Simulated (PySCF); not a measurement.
A PySCF script (with the pyscf-properties extension) for the NMR shieldings of `CC#C[BH2-][AsH3+]`, C3H8AsB, on a GFN2-xTB geometry:

```python
import basis_set_exchange as bse
import numpy as np
from pyscf import gto, dft
from pyscf.prop import nmr

atoms = """
C     2.638394    0.671544   -0.430677
C     1.418745    0.038808    0.033893
C     0.415701   -0.503579    0.428344
B    -0.814556   -1.252041    0.976917
As   -2.334958    0.051738    0.090730
H     3.200154    1.073560    0.413169
H     2.402298    1.488185   -1.114021
H     3.259677   -0.054353   -0.956183
H    -1.044199   -2.311155    0.492509
H    -1.010333   -1.151993    2.143384
H    -3.831791    0.193252    0.014170
H    -2.137386    1.493988    0.380026
H    -2.166134    0.262533   -1.368581
"""
names = dict.fromkeys(["C", "B", "As", "H"], "pcSseg-1")
basis = {el: gto.basis.parse(bse.get_basis(n, elements=[el], fmt="nwchem")) for el, n in names.items()}
mol = gto.M(atom=atoms, basis=basis, charge=0, verbose=0)
mf = dft.RKS(mol, xc="PBE0")
mf.grids.level = 2
mf.grids.alignment = dft.numint.BLKSIZE   # the property module wants whole blocks of grid points
mf.conv_tol = 1e-9
mf.kernel()

calc = nmr.RKS(mf)   # GIAO
C = mf.mo_coeff
Co = C[:, mf.mo_occ > 0]
resp = mf.gen_response(singlet=True, hermi=2)
def vind(x):   # induced exchange potential for any number of trial vectors
    d = np.einsum("pi,xij,qj->xpq", C, 2 * x.reshape(-1, C.shape[1], Co.shape[1]), Co, optimize=True)
    return np.einsum("xpq,pi,qj->xij", resp(d - d.transpose(0, 2, 1)), C, Co, optimize=True).ravel()
mo1, _ = nmr.rhf.solve_mo1(calc, with_cphf=vind)
sigma = calc.kernel(mo1)
for i, s in enumerate(sigma):   # ppm
    w = np.linalg.eigvalsh((s + s.T) / 2)
    print("%2d %-2s iso %8.1f  s11 %8.1f  s22 %8.1f  s33 %8.1f" % (i, mol.atom_pure_symbol(i), w.mean(), *w))
```

Question: What are the results?

Answer: 
```
 0 C  iso    180.2  s11    172.1  s22    173.1  s33    195.4
 1 C  iso     75.4  s11    -12.2  s22      5.3  s33    233.2
 2 C  iso     94.7  s11      2.4  s22      8.8  s33    272.7
 3 B  iso    124.8  s11    108.4  s22    116.8  s33    149.1
 4 As iso   1774.4  s11   1729.3  s22   1741.9  s33   1852.1
 5 H  iso     29.6  s11     24.5  s22     27.9  s33     36.5
 6 H  iso     29.8  s11     24.7  s22     28.6  s33     36.0
 7 H  iso     29.6  s11     24.5  s22     27.9  s33     36.5
 8 H  iso     28.7  s11     24.8  s22     28.4  s33     32.9
 9 H  iso     28.7  s11     24.8  s22     28.4  s33     32.8
10 H  iso     27.6  s11     20.4  s22     20.7  s33     41.6
11 H  iso     28.5  s11     21.7  s22     23.3  s33     40.4
12 H  iso     28.5  s11     21.7  s22     23.3  s33     40.4
```

These numbers come from an equivalent density-fitted implementation of the same equations, which agrees with the script to about 0.01 ppm for H and up to a few tenths of a ppm for heavy atoms, so last digits may differ.

Relativistic effects, spin–orbit coupling among them, are left out; they matter for As and for the light atoms bonded to it.

Size and cost of the density-fitted run: 149 basis functions, 37 s wall time on 1 thread of an Arm Neoverse N1, shared host; peak memory 0.79 GiB.
